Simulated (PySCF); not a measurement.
Ga(F)2(Cl)(OH2) (ClF2GaH2O), SMILES O.[F][Ga]([F])[Cl] (of its parts, which are bonded in the computed structure), neutral, multiplicity 1.

The structure is a stationary point at r2SCAN-D4/def2-SVP. The structure was generated by enumeration; whether it is a known compound was not checked.

Computed with C-PCM-PBE0/def2-SVP (PySCF 2.14.0).

The values are the electrostatic part of the solvation free energy, E(continuum) − E(gas) at the gas-phase geometry, in a cavity of scaled van der Waals radii (PySCF's table); cavitation and dispersion terms are not included. A continuum can't describe solvent molecules that bind to the metal. In vacuum the orbital gap is 8.29 eV. The dipole moment in vacuum is 4.27 D.

```csv
solvent,ε,ΔG(elec) (kcal/mol),dipole (D),gap (eV)
water,78.36,-14.1,4.97,8.76
chlorobenzene,5.70,-11.6,4.84,8.70
cyclohexanone,15.62,-13.3,4.93,8.74
```
